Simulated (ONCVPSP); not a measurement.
Transferability test, ONCV potential for gallium

gallium, optimised norm-conserving Vanderbilt (ONCV), made with ONCVPSP 4.0.1 (Wu-Cohen, scalar-relativistic). Core [Ar] 3d10, reference 4s2 4p0.5 (charge +0.5). Waves: 4s: rc 1.60 bohr, ncon 4, nbas 7, qcut 3.9 1/bohr, 2 projectors, debl 2.5 Ha; 4p: rc 1.65 bohr, ncon 4, nbas 7, qcut 4.3 1/bohr, 2 projectors, debl 3.3 Ha; d scattering state at 0.32 Ha: rc 1.75 bohr, ncon 4, nbas 9, qcut 6.3 1/bohr, 2 projectors, debl 2.8 Ha. Local part: polynomial inside 1.20 bohr (lpopt 5, dvloc0 4 Ha). Core correction: none.

Energies are relative to the spin-unpolarised reference configuration 4s2 4p0.5; without spin polarisation the order of configurations can differ from experiment.

```
valence configuration  charge  ΔE all-electron (eV)  error AE − PS (meV)
              4s2 4p1       0                -2.024                 -0.4
              4s2 4p0      +1                 3.656                 -1.8
              4s1 4p0      +2                24.840                 -4.7
              4s0 4p3       0                11.425                  +74
```

Note: no bound ghost flagged; GHOST(+) flagged for s at 98.2 eV.

Run time: the ONCVPSP run behind this took 4.3 s of wall time on one thread (processor not recorded).
